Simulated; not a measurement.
Values are calculated unless marked as measured or tabulated.
Ionisation of neutral berkelium, [Rn] 5f9 7s2, to [Rn] 5f9 7s1 as the strength of local exchange is varied. Code: a radial shooting solver on a logarithmic mesh with Libxc functionals. Model: Dirac Kohn-Sham, Slater X-alpha exchange (alpha = 2/3 is LDA exchange), no correlation, spin-unpolarised, spherical densities, finite nucleus; open shells fill j = l - 1/2 first; Fermi nuclear charge, rms radius 5.82 fm (estimated from 0.836 A^(1/3) + 0.57 fm).

| alpha | E(Bk) (hartree) | exchange (hartree) | IE (eV) | -e of the level emptied (eV) | <r> of it (bohr) |
|---|---|---|---|---|---|
| 0.596 | -32119.8466 | -448.3294 | 5.543 | 2.987 (7s1/2) | 4.128 |
| 0.667 | -32173.3023 | -502.6282 | 5.882 | 3.287 (7s1/2) | 4.051 |
| 0.729 | -32220.0595 | -550.1965 | 6.192 | 3.566 (7s1/2) | 3.985 |
| 0.848 | -32310.0044 | -641.8947 | 6.815 | 4.138 (7s1/2) | 3.860 |
| 0.859 | -32318.3320 | -650.3974 | 6.875 | 4.193 (7s1/2) | 3.849 |
| 0.985 | -32413.8816 | -748.1099 | 7.577 | 4.847 (7s1/2) | 3.726 |
| 1.049 | -32462.5278 | -797.9653 | 7.947 | 5.195 (7s1/2) | 3.667 |

NIST Atomic Spectra Database: 6.198 eV (measured). The Delta-SCF value meets it near alpha = 0.73. Spin polarisation and multiplet splitting are left out, so open shells lie too high by an amount that depends on their filling.

Beside tabulated values, note that spin-unpolarised runs miss the spin-polarisation part of the exchange energy of open shells.

Cost: 14 timed runs behind this needed 0.25 to 0.34 s of wall time each (median 0.26 s), on one thread (processor not recorded).
